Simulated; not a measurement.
`C#C[SiH2][AlH][Cl]` + PH₃ → `C#C[SiH2]P` + `[AlH2][Cl]`  (cleavage of the Si–Al bond)

Program: an electronic-structure code. Geometries: PBE0-D4/def2-TZVP. ΔE: electronic, gas phase. CBS: MP2 limit from def2 TZ/QZ plus the TZ coupled-cluster correction, frozen cores. This one scheme is used for every species. DFT in def2-TZVPP. Each species was taken in one conformer, which may not be the lowest.

| level | ΔE (kcal/mol) |
| --- | --- |
| revPBE-D4 | -2.6 |
| RPA@PBE/def2-TZVPP | -2.5 |
| MP2/def2-SVP | -3.5 |
| MP2/CBS(def2) | -5.3 |

**Question.** What does CCSD(T)/CBS give? (Estimate.)

**Answer.** The calculation gave: -3.5 kcal/mol. The listed levels differ from it by 0.9, 1.0, 0.0, -1.8 kcal/mol.

Largest T1 diagnostic among the species: 0.014.

From BLYP to BHLYP (50 % exact exchange), in def2-TZVPP and without D4, ΔE moves by −1.1 kcal/mol. At CCSD(T), def2-SVP lies +1.7 kcal/mol from the extrapolated value and def2-TZVPP +0.7 kcal/mol. Leaving LDA and LC-ωPBE aside and taking each functional with its dispersion term where it has one, the values, not all of them listed here, spread over 4.0 kcal/mol, from B97M-V to PBE-D4.

CCSD(T)/CBS has its own doubt, a few kJ/mol and more with outer-core shells, so smaller differences from it don't rank the levels.

Wall-clock times of runs on species here (4 to 9 atoms): CCSD(T)/def2-SVP single point (4 runs), 0.2 to 3.1 s each; PBE0-D4/def2-TZVP vibrational analysis (4 runs), 2.9 s to 2.7 min each. They ran on 2 to 4 threads of Arm Neoverse V1 (where recorded). Some hosts were shared with other jobs. The program was a development build.
